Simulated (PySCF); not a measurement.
## Basis-set dependence of population analyses: `C=C(C)O[SiH3]`

C₃H₈OSi.
Cartesian coordinates in Å at the PBE0-D3(BJ)/def2-SVP level; atoms count from 1:
```
atom  x, y, z in Å
C1    -0.5016    0.9515    0.9972
C2    -0.5741   -0.0116    0.0685
C3    -1.8417   -0.6320   -0.4166
O4     0.5076   -0.5455   -0.5545
Si5    2.1150   -0.1046   -0.3437
H6    -1.4099    1.3376    1.4597
H7     0.4502    1.3782    1.3239
H8    -1.8142   -1.7205   -0.2502
H9    -1.9426   -0.4756   -1.5026
H10   -2.7189   -0.2119    0.0906
H11    2.3119    1.3404   -0.6650
H12    2.8787   -0.9570   -1.2917
H13    2.5513   -0.3610    1.0611
```

PBE0 throughout (PySCF), one geometry, spherical d and f functions. Isolated species at its PBE0-D3(BJ)/def2-SVP geometry (one conformer only). The first 7 of 9 kinds of atom are listed.

Mulliken charges (e):

| basis | functions | C1 | C2 | C3 | O4 | Si5 | H6 | H7 |
| --- | --- | --- | --- | --- | --- | --- | --- | --- |
| STO-3G | 37 | -0.237 | +0.094 | -0.243 | -0.343 | +0.667 | +0.070 | +0.060 |
| 6-31G | 65 | -0.436 | +0.398 | -0.530 | -0.771 | +0.801 | +0.160 | +0.161 |
| pcSseg-0 | 65 | -0.449 | +0.215 | -0.619 | -0.837 | +0.742 | +0.215 | +0.224 |
| 6-31G* | 90 | -0.517 | +0.438 | -0.590 | -0.605 | +0.564 | +0.172 | +0.179 |
| cc-pVDZ | 114 | -0.105 | +0.009 | -0.019 | -0.407 | +0.419 | +0.040 | +0.046 |
| def2-SVP | 114 | -0.157 | +0.057 | -0.001 | -0.460 | +0.532 | +0.043 | +0.053 |
| 6-311+G(2d,p) | 191 | -0.349 | +0.430 | -0.647 | -0.620 | +0.656 | +0.114 | +0.115 |
| aug-cc-pVDZ | 191 | +0.873 | +0.766 | +0.154 | -0.950 | -0.394 | -0.487 | -0.623 |
| def2-TZVP | 209 | -0.394 | +0.225 | -0.365 | -0.327 | +0.265 | +0.128 | +0.137 |
| IGLO-III | 264 | -0.338 | +0.231 | -0.394 | -0.476 | +0.900 | +0.094 | +0.098 |
| cc-pVTZ | 266 | -0.377 | +0.217 | -0.265 | -0.285 | +0.252 | +0.117 | +0.109 |

IAO charges (e):

```
        basis  functions      C1      C2      C3      O4     Si5      H6      H7
       STO-3G         37  -0.358  +0.101  -0.407  -0.409  +0.764  +0.129  +0.116
        6-31G         65  -0.427  +0.214  -0.441  -0.544  +0.675  +0.159  +0.142
     pcSseg-0         65  -0.416  +0.203  -0.435  -0.537  +0.675  +0.153  +0.138
       6-31G*         90  -0.413  +0.231  -0.426  -0.580  +0.816  +0.152  +0.139
      cc-pVDZ        114  -0.424  +0.234  -0.426  -0.575  +0.805  +0.153  +0.141
     def2-SVP        114  -0.415  +0.231  -0.415  -0.573  +0.824  +0.149  +0.137
6-311+G(2d,p)        191  -0.437  +0.235  -0.436  -0.592  +0.842  +0.159  +0.146
  aug-cc-pVDZ        191  -0.440  +0.236  -0.435  -0.583  +0.808  +0.159  +0.146
    def2-TZVP        209  -0.437  +0.238  -0.437  -0.595  +0.853  +0.158  +0.146
     IGLO-III        264  -0.439  +0.237  -0.438  -0.595  +0.851  +0.159  +0.147
      cc-pVTZ        266  -0.437  +0.238  -0.439  -0.591  +0.838  +0.158  +0.146
```

Hirshfeld charges (e):

```csv
basis,functions,C1,C2,C3,O4,Si5,H6,H7
STO-3G,37,-0.149,+0.064,-0.036,-0.198,+0.451,+0.019,+0.014
6-31G,65,-0.163,+0.086,-0.097,-0.234,+0.384,+0.043,+0.037
pcSseg-0,65,-0.165,+0.087,-0.105,-0.213,+0.406,+0.041,+0.029
6-31G*,90,-0.156,+0.083,-0.099,-0.207,+0.367,+0.042,+0.040
cc-pVDZ,114,-0.160,+0.081,-0.113,-0.184,+0.377,+0.041,+0.036
def2-SVP,114,-0.162,+0.086,-0.117,-0.187,+0.384,+0.042,+0.035
"6-311+G(2d,p)",191,-0.158,+0.072,-0.118,-0.210,+0.394,+0.044,+0.038
aug-cc-pVDZ,191,-0.161,+0.077,-0.126,-0.208,+0.390,+0.045,+0.039
def2-TZVP,209,-0.160,+0.078,-0.121,-0.202,+0.385,+0.044,+0.038
IGLO-III,264,-0.162,+0.077,-0.127,-0.201,+0.382,+0.044,+0.037
cc-pVTZ,266,-0.161,+0.081,-0.122,-0.196,+0.381,+0.044,+0.037
```

Task: Which scheme is steadiest as the basis changes?

Result: Largest range over the bases for any column: Hirshfeld 0.09 e, IAO 0.19 e, Mulliken 1.39 e. Hirshfeld charges move least and Mulliken charges most, counted in e. Without the minimal STO-3G basis the ranges are Hirshfeld 0.05, IAO 0.18, Mulliken 1.39 e.

Task: How much do the charges still move between the two largest bases, IGLO-III and cc-pVTZ?

Result: At most, over all atoms: Mulliken 0.648 e, IAO 0.012 e, Hirshfeld 0.005 e.

Task: What do the same runs give for the total energy, the frontier levels and the dipole moment?

Result: 
| basis | energy (Eh) | HOMO (eV) | LUMO (eV) | μ (D) |
| --- | --- | --- | --- | --- |
| STO-3G | -477.6934 | -3.60 | 4.48 | 0.79 |
| 6-31G | -483.3803 | -6.44 | 0.57 | 0.59 |
| pcSseg-0 | -482.7033 | -6.71 | 0.71 | 0.49 |
| 6-31G* | -483.4751 | -6.45 | 0.60 | 0.16 |
| cc-pVDZ | -483.5040 | -6.57 | 0.64 | 0.05 |
| def2-SVP | -483.2679 | -6.67 | 0.74 | 0.10 |
| 6-311+G(2d,p) | -483.5698 | -6.75 | -0.07 | 0.10 |
| aug-cc-pVDZ | -483.5190 | -6.72 | -0.15 | 0.08 |
| def2-TZVP | -483.5894 | -6.75 | 0.23 | 0.12 |
| IGLO-III | -483.5935 | -6.75 | 0.34 | 0.12 |
| cc-pVTZ | -483.5844 | -6.71 | 0.34 | 0.12 |

The dipole is fixed by the density alone, so its range of 0.74 D shows that the density itself changes with the basis, not only its division among atoms.

Run times: 11 timed runs behind this (inputs of 13 atoms) took 2.6 to 30 s of wall time each (median 8.8 s), on one thread of Arm Neoverse V1 or Arm Neoverse V2. Among them: PBE0/STO-3G NMR shielding, 2.6 s; PBE0/pcSseg-0 NMR shielding, 4.8 s; PBE0/def2-SVP NMR shielding, 8.2 s; PBE0/6-311+G(2d,p) NMR shielding, 18 s; PBE0/def2-TZVP NMR shielding, 21 s; PBE0/cc-pVTZ NMR shielding, 30 s. The times give a sense of scale, and aren't a controlled comparison. The hosts were shared, so the times are rough.
